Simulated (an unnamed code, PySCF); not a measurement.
Energy difference R1 + 3 R2 → P1 + 3 P2, each structure at its B3LYP-D3(BJ)/def2-TZVP stationary point, reached from a drawn start (curvature not checked).
P1, B3H5O4 (SMILES B1OBOBO1.O) (charge 0, multiplicity 1):
```xyz
12

B      1.02936    -0.07172    -0.56253
H      2.21269    -0.10652    -0.48312
O      0.38571     1.13312    -0.76263
B     -0.98006     1.17313    -0.87148
H     -1.54012     2.21283    -0.99633
O     -1.70296     0.00248    -0.84656
B     -1.06018    -1.20793    -0.72201
H     -1.68924    -2.21511    -0.71818
O      0.30561    -1.24612    -0.61321
O      0.71715     0.10055     1.94360
H      1.18487     0.88018     2.26316
H      1.13756    -0.65490     2.36929
```
R1, B3H8N3O (SMILES B1NBNBN1.O) (charge 0, multiplicity 1):
```xyz
15

B      1.2041    -0.1010    -1.0878
H      2.3093    -0.1235    -1.5319
N      0.5714     1.1304    -0.7282
H      1.0711     1.9908    -0.8851
B     -0.7621     1.2025    -0.2202
H     -1.2790     2.2447     0.0316
N     -1.4399    -0.0392    -0.0126
H     -2.3839    -0.0165     0.3382
B     -0.8695    -1.3064    -0.3541
H     -1.4733    -2.3207    -0.1954
N      0.4546    -1.2975    -0.8839
H      0.8824    -2.1778    -1.1206
O      0.6768     0.2567     2.5991
H      1.1746     0.6202     1.8583
H     -0.1371    -0.0628     2.1926
```
R2, H2O (SMILES O) (charge 0, multiplicity 1):
```xyz
3

O      0.00000     0.00000     0.38961
H      0.00000     0.76499    -0.19486
H      0.00000    -0.76499    -0.19486
```
P2: NH3 (SMILES N), charge 0, multiplicity 1.

P less R. No zero-point or thermal terms. One arrangement of each flexible species, with no search for the lowest. No counterpoise correction.

Cores are frozen in the correlated methods. CBS: X⁻³ extrapolation of the correlation energy, Hartree–Fock from the larger set.

Codes used: unnamed code; PySCF for the D3/D4 terms. All values are computed, each at the level named.

The comparison value is -20.39 kcal/mol (MP2/CBS(aug-cc-pVTZ, aug-cc-pVQZ) + ΔCCSD(T)/aug-cc-pVDZ). It is a level with limits of its own, not the exact answer.

### Question
Order these levels by how close they come to the comparison value for the reaction energy, closest first: PBE-D3(BJ)/def2-TZVPPD, revPBE-D4/def2-TZVPPD, r2SCAN-D4/def2-TZVPPD, BLYP-D3(BJ)/def2-TZVPPD, SVWN5/def2-TZVPPD. Give each level's value less the comparison value.

### Answer
r2SCAN-D4/def2-TZVPPD (0.64 kcal/mol), BLYP-D3(BJ)/def2-TZVPPD (3.24 kcal/mol), PBE-D3(BJ)/def2-TZVPPD (7.31 kcal/mol), SVWN5/def2-TZVPPD (7.94 kcal/mol), revPBE-D4/def2-TZVPPD (8.33 kcal/mol)
